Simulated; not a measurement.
Consider the formal exchange of groups at a Ti–F bond: `[F][Ti]([F])([F])[Cl]` + `FC#CS` → `[F][Ti]([F])([SH])[Cl]` + `FC#CF`.

Program: an electronic-structure code. Geometries: PBE0-D4/def2-TZVP. ΔE: electronic, gas phase. CCSD(T)/CBS adds triple-zeta CCSD(T) − MP2 to the extrapolated MP2 energy (def2 sets, frozen cores). This one scheme is used for every species. DFT in def2-TZVPP. B3LYP here is the variant with VWN-RPA as its local correlation; programs differ in this. HSE06 is defined as in plane-wave codes. For Ti outer-core shells are correlated without core-valence functions, which leaves a few kJ/mol of doubt a bond. Scalar relativity is left out up to krypton. Each species was taken in one conformer, which may not be the lowest.

`[F][Ti]([F])([F])[Cl]`:

Z-matrix (Å, degrees):
```
Ti
F 1 1.736
F 1 1.736 2 109.2
Cl 1 2.175 2 109.7 3 120.3
F 1 1.736 2 109.2 3 -119.4
```

`FC#CS`:

```xyz
5

F    -0.642   -2.075   -1.177
C    -0.225   -0.997   -0.644
C     0.155    0.016   -0.133
S     0.804    1.442    0.482
H    -0.091    1.614    1.472
```

`[F][Ti]([F])([SH])[Cl]`:

```xyz
6

F     0.560    1.165    1.307
Ti    0.283   -0.266    0.355
F     0.002   -1.682    1.316
S    -1.601    0.037   -0.866
Cl    1.988   -0.560   -0.975
H    -1.232    1.306   -1.138
```

`FC#CF`:

```xyz
4

F     0.370    0.975   -1.552
C     0.117    0.309   -0.491
C    -0.117   -0.309    0.491
F    -0.370   -0.975    1.552
```

```tsv
level	ΔE (kcal/mol)	difference from CCSD(T)/CBS
LDA (SPW92)	41.8	-2.0
revPBE-D4	44.1	0.3
BLYP-D4	44.0	0.2
r2SCAN-D4	45.5	1.7
B97M-V	45.1	1.3
PBE0-D4	43.3	-0.5
B3LYP-D4	43.9	0.1
r2SCANh-D4	45.2	1.4
r2SCAN0-D4	44.8	1.0
HSE06-D4	43.2	-0.6
BHLYP-D4	44.3	0.5
CAM-B3LYP-D4	45.2	1.4
ωB97X-V	45.8	2.0
ωB97M-V	44.9	1.1
B2PLYP	44.5	0.7
PBE-QIDH	44.2	0.4
PBE	43.8	0.0
revPBE	44.3	0.5
r2SCAN	45.6	1.8
PBE0	43.7	-0.1
B3LYP	44.6	0.8
r2SCANh	45.3	1.5
r2SCAN0	44.9	1.1
HSE06	43.7	-0.1
BHLYP	45.2	1.4
CAM-B3LYP	45.7	1.9
LC-ωPBE	46.6	2.8
HF/def2-SVP	43.7	-0.1
MP2/def2-SVP	45.4	1.6
CCSD/def2-SVP	45.0	1.2
CCSD(T)/def2-SVP	43.5	-0.3
HF/def2-TZVPP	46.6	2.8
MP2/def2-TZVPP	45.3	1.5
SCS-MP2/def2-TZVPP	45.6	1.8
CCSD/def2-TZVPP	45.6	1.8
CCSD(T)/def2-TZVPP	44.3	0.5
HF/def2-QZVPP	46.8	3.0
MP2/def2-QZVPP	45.0	1.2
MP2/CBS(def2)	44.8	1.0
CCSD/CBS(def2)	45.1	1.3
CCSD(T)/CBS	43.8	0
```

**Question.** What do rigid-rotor, harmonic-oscillator terms from PBE0-D4/def2-TZVP frequencies (298.15 K, 1 bar) make of the CCSD(T)/CBS value? (Best estimate.)

**Answer.** Computed: ΔZPE = -0.3 kcal/mol, ΔH = +43.9 kcal/mol, ΔS = -1 J/(mol·K), ΔG = +44.0 kcal/mol.

Largest T1 diagnostic among the species: 0.025, so the coupled-cluster value is less sure than usual.

In def2-TZVPP, CCSD(T) changes the Hartree–Fock value by −2.3 kcal/mol (the triples alone add −1.2 kcal/mol) and MP2 changes it by −1.3 kcal/mol. Leaving LDA and LC-ωPBE aside and taking each functional with its dispersion term where it has one, the values spread over 2.6 kcal/mol, from HSE06-D4 to ωB97X-V. LDA lies −2.0 kcal/mol from PBE without D4.

CCSD(T)/CBS has its own doubt, a few kJ/mol and more with outer-core shells, so smaller differences from it don't rank the levels.

Wall-clock times of runs on species here (4 to 6 atoms): LC-wPBE/def2-TZVPP single point, 1.1 s on 2 threads; PBE-D4/def2-TZVPP single point (4 runs), 1.2 to 2.6 s each on 2 to 4 threads; B3LYP-D4/def2-TZVPP single point (4 runs), 1.6 to 5 s each on 2 to 4 threads; r2SCANh-D4/def2-TZVPP single point (4 runs), 2.3 to 6.5 s each on 2 to 4 threads; MP2/def2-QZVPP single point (3 runs), 5.5 to 13 s each on 2 to 4 threads; CCSD(T)/def2-QZVPP single point, 34 s on 2 threads. The processor was Arm Neoverse V2 (where recorded). Some hosts were shared with other jobs. The program was a development build.
